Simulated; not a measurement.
A set of 12 reactions (group exchange), with CCSD(T)/CBS values in kJ/mol:

| reaction | ΔE |
| --- | --- |
| `CB(O)C=[Se]` + `CC` → `CCB(C)O` + `C=[Se]` | 32.3 |
| `CSS[SiH2][SiH3]` + `BS[SiH3]` → `BS[SiH2][SiH2][SiH3]` + `CSS` | 48.1 |
| `[CH3][In]([CH3])[NH2]` + `ClC(Br)Br` → `[CH3][In]([NH2])[Br]` + `CC(Cl)Br` | -222.4 |
| `CS[S][SnH3]` + `CC=N` → `C[C](=N)[SnH3]` + `CSS` | 86.8 |
| `CO[Si](F)(Cl)[SeH]` + CH₄ → `CO[Si](C)(F)[SeH]` + HCl | 96.6 |
| `N[SiH2]O[SiH2][SiH3]` + `N=C[SiH3]` → `N=C([SiH3])[SiH2]N` + `O[SiH2][SiH3]` | 135.4 |
| `BN[SiH](C)Cl` + CH₄ → `BN[SiH](C)C` + HCl | 113.9 |
| `C=[C]([GeH3])[SeH]` + `B[SiH2]F` → `B[SiH](F)[SeH]` + `C=[CH][GeH3]` | -116.9 |
| `COB(O)Br` + BH₃ → `BB(O)Br` + CH₃OH | 134.6 |
| `[CH3][GeH]([CH3])[C]#N` + CH₄ → `[CH3][GeH]([CH3])[CH3]` + `C#N` | 55.5 |
| `OB/C=[N]/[GeH3]` + `BCCl` → `BC(Cl)BO` + `C=[N][GeH3]` | -25.8 |
| `[CH3][Zn][CH2]S` + `[F][ZnH]` → `[F][Zn][CH2]S` + `[CH3][ZnH]` | 7.4 |

Calculated with an electronic-structure code (gas phase, PBE0-D4/def2-TZVP geometries, no zero-point term in ΔE). CCSD(T)/CBS adds triple-zeta CCSD(T) − MP2 to the extrapolated MP2 energy (def2 sets, frozen cores). This one scheme is used for every species. DFT in def2-TZVPP. B3LYP here is the variant with VWN-RPA as its local correlation; programs differ in this. def2 core potentials past Kr. For Br, Ge, In, Se, Sn outer-core shells are correlated without core-valence functions, which leaves a few kJ/mol of doubt a bond. Scalar relativity is left out up to krypton. One conformer a species, not always the lowest. Close contacts that the SMILES don't draw, and that count in the energies: Se···B 2.25 Å in `B[SiH](F)[SeH]`.

(1) Give the mean, mean absolute and largest difference (level minus CCSD(T)/CBS, kJ/mol) for: PBE-D4, r2SCAN-D4, PBE0-D4, B3LYP-D4, ωB97X-V, ωB97M-V, PBE, r2SCAN, B3LYP, MP2/def2-TZVPP, CCSD/def2-TZVPP, MP2/def2-QZVPP, HF/CBS(def2), MP2/CBS(def2). (Estimate.)

The largest T1 diagnostic in the set is 0.018, for `[F][ZnH]` (customary mark 0.02).

CCSD(T)/CBS is a level of theory with its own doubt, and the functionals carry their triple-zeta basis error, so these figures describe this set and don't rank the functionals.

Answers

(1) The calculation gave: 
```csv
level,mean,mean absolute,largest
PBE-D4,-5.4,8.5,-24.3
r2SCAN-D4,-1.9,4.3,-16.5
PBE0-D4,-3.8,4.5,-17.6
B3LYP-D4,1.2,2.1,4.0
ωB97X-V,-0.2,1.9,-3.4
ωB97M-V,-0.3,2.1,-7.7
PBE,-5.6,8.8,-24.7
r2SCAN,-1.9,4.5,-16.8
B3LYP,0.8,2.9,6.0
MP2/def2-TZVPP,2.2,3.4,9.0
CCSD/def2-TZVPP,0.3,3.2,9.4
MP2/def2-QZVPP,2.5,3.5,8.5
HF/CBS(def2),8.4,16.3,46.7
MP2/CBS(def2),2.6,3.8,9.4
```

Wall times of runs on species here (2 to 15 atoms): PBE-D4/def2-TZVPP single point (44 runs), 0.25 to 8.6 s each on 2 to 4 threads, plus one NVIDIA H100 GPU for 3 of the runs; CCSD(T)/def2-QZVPP single point (7 runs), 0.95 s to 4.8 min each on 2 to 4 threads; wB97M-V/def2-TZVPP single point (44 runs), 0.8 to 21 s each on 2 to 4 threads, plus one NVIDIA H100 GPU for 3 of the runs; PBE0-D4/def2-TZVP vibrational analysis (31 runs), 1.5 s to 5.1 min each on 2 to 4 threads. They ran on various AMD EPYC, Arm Neoverse and Intel Xeon processors (where recorded). Some hosts and some GPUs were shared, so the times are rough. The program was a development build.
